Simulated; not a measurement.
Reactions of C$_{2}$H$_{4}$AlNO (`[CH3][AlH][N]=C=O`).

Gas-phase electronic energies from the program, PBE0-D4/def2-TZVP geometries. CCSD(T)/CBS is the MP2 limit (def2-TZVPP, def2-QZVPP) plus CCSD(T) − MP2 in def2-TZVPP, frozen cores. This one scheme is used for every species. Functionals use def2-TZVPP. def2 core potentials past Kr. For Ge, I outer-core shells are correlated without core-valence functions, which leaves a few kJ/mol of doubt a bond. Scalar relativity is left out up to krypton. One conformer a species, not always the lowest.

```
                                                                                   reaction  CCSD(T)/CBS(def2) (kJ/mol)
                          `[CH3][AlH][N]=C=O` + `BC(=C)C` → `C=[C](C)[AlH][CH3]` + `BN=C=O`                          63
                             `[CH3][AlH][N]=C=O` + `SBBCl` → `[CH3][AlH][BH]S` + `O=C=NBCl`                          59
                        `[CH3][AlH][N]=C=O` + `O[SiH2]O` → `[CH3][AlH][O][SiH2]O` + `N=C=O`                           ?
                                       `[CH3][AlH][N]=C=O` + HI → `[CH3][AlH][I]` + `N=C=O`                         -12
                                     `[CH3][AlH][N]=C=O` + Cl₂ → `O=C=[N][AlH][Cl]` + `CCl`                           ?
                            `[CH3][AlH][N]=C=O` + `[SiH3]S` → `[CH3][AlH][SiH2]S` + `N=C=O`                           ?
                        `[CH3][AlH][N]=C=O` + `C[SiH2]O` → `[CH3][AlH][O][SiH2]C` + `N=C=O`                         -13
`[CH3][AlH][N]=C=O` + `[CH3][GeH2][AlH][Cl]` → `[CH3][AlH][GeH2][CH3]` + `O=C=[N][AlH][Cl]`                          12
        `[CH3][AlH][N]=C=O` + `C[O][GeH]([F])[SH]` → `C[O][GeH]([F])[S]C` + `O=C=[N][AlH2]`                          60
                    `[CH3][AlH][N]=C=O` + `O[SiH](F)F` → `[CH3][AlH][O][SiH](F)F` + `N=C=O`                         -19
```

(1) Fill in the missing values. (An estimate is asked.)

Largest T1 diagnostic: 0.018, for `N=C=O`.

Results:

(1) Computed: `[CH3][AlH][N]=C=O` + `O[SiH2]O` → `[CH3][AlH][O][SiH2]O` + `N=C=O`: -11.9 kJ/mol; `[CH3][AlH][N]=C=O` + Cl₂ → `O=C=[N][AlH][Cl]` + `CCl`: -265.8 kJ/mol; `[CH3][AlH][N]=C=O` + `[SiH3]S` → `[CH3][AlH][SiH2]S` + `N=C=O`: +150.0 kJ/mol.

Wall times of runs on species here (2 to 14 atoms): PBE0-D4/def2-TZVPP single point (26 runs), 0.35 to 7 s each on 2 to 4 threads, plus one NVIDIA H100 GPU for one of the runs; MP2/def2-QZVPP single point (21 runs), 4.9 to 33 s each on 2 to 4 threads, plus one NVIDIA H100 GPU for 2 of the runs; PBE0-D4/def2-TZVP relaxation (26 runs), 2 s to 2.5 min each on 2 to 4 threads, plus one NVIDIA H100 GPU for 2 of the runs; PBE0-D4/def2-TZVP vibrational analysis (18 runs), 3.6 s to 2.3 min each on 2 to 4 threads. They ran on various AMD EPYC, Arm Neoverse and Intel Xeon processors (where recorded). Some hosts and some GPUs were shared with other jobs. The program was a development build.
